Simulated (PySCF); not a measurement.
# Ra⁷⁵⁺: ionisation energy

Ra⁷⁵⁺ [Ne] 3s2 3p1 [3p1/2^1, M_J = 1/2] → Ra⁷⁶⁺ [Ne] 3s2, as a difference of total energies. Computed with PySCF 2.14 in an even-tempered Gaussian basis (17 s from 29 bohr⁻², ratio 2.4; 14 p from 38 bohr⁻², ratio 2.4; 4 d from 120 bohr⁻², ratio 2.6; 4 f from 180 bohr⁻², ratio 2.6), with the two-component X2C-1e Hamiltonian. Correlated levels: 1s2 frozen; the 44 highest virtual spinors dropped. "Screened" scales the spin-orbit matrix elements by Boettger's factors to mimic the two-electron term; Breit and QED terms are absent.

| method | ionisation energy (eV) |
| --- | --- |
| GHF (spin-free) | 9756.6 |
| GMP2 (spin-free) | 9757.4 |
| GHF (screened spin-orbit) | 10378.0 |
| GMP2 (screened spin-orbit) | 10377.9 |

Breit and QED terms and the two-electron picture change are absent.

The spin-free rows lack the spin-orbit shift.

For comparison: 10360 ± 100 eV (theoretical estimate listed by NIST; NIST Atomic Spectra Database, ionization energies).
